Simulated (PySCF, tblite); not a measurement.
Isomers of C3H14N2SSi2. Method: GFN2-xTB as coded in tblite; computed harmonic values from a numerical Hessian at the method's own geometry, unscaled. Against measured fundamentals such values can be off by several per cent, at times by over 20. Modes of hydrogen on silicon and sulfur can be 10 to 20 % off. One conformer each.

Electronic energies: PBE0/pcSseg-1 single points on the GFN2-xTB geometries (PySCF, gas phase).

```csv
SMILES,"electronic energy, lowest = 0 (kcal/mol)"
CC(C)[SiH2]S[SiH](N)N,0.0
CS[Si@H](CCN)[SiH2]N,51.2
CC(C)N[SiH2]N[SiH2]S,18.3
```

Question: How do GFN2-xTB zero-point energies change the relative energies?

Answer: 
| SMILES | ZPE (kcal/mol) | of it from modes above 1550 cm⁻¹ | electronic (kcal/mol) | with ZPE, lowest = 0 (kcal/mol) | lowest mode (cm⁻¹) | rings |
| --- | --- | --- | --- | --- | --- | --- |
| CC(C)[SiH2]S[SiH](N)N | 107.7 | 59.8 | 0.0 | 0.0 | 26 | 0 |
| CC(C)N[SiH2]N[SiH2]S | 105.0 | 56.6 | 18.3 | 15.6 | 23 | 0 |
| CS[Si@H](CCN)[SiH2]N | 107.0 | 60.9 | 51.2 | 50.6 | 30 | 0 |

The zero-point energies span 2.7 kcal/mol, from `CC(C)N[SiH2]N[SiH2]S` to `CC(C)[SiH2]S[SiH](N)N`. The order is unchanged.

Question: And how do the electronic energies of GFN2-xTB itself compare?

Answer: `CC(C)[SiH2]S[SiH](N)N` 16.4; `CC(C)N[SiH2]N[SiH2]S` 0.0; `CS[Si@H](CCN)[SiH2]N` 65.4 kcal/mol, lowest = 0. Against the energies above, taken from the same isomer `CC(C)[SiH2]S[SiH](N)N`, the largest difference is 34.7 kcal/mol.

Wall time of the runs with 22 atoms in the input: PBE0/pcSseg-1 NMR shielding in PySCF (3 runs), 87 s to 2.5 min each. They ran on one thread of Arm Neoverse N1 or Intel Xeon at 2.5 GHz. The hosts were shared, so the times are rough.
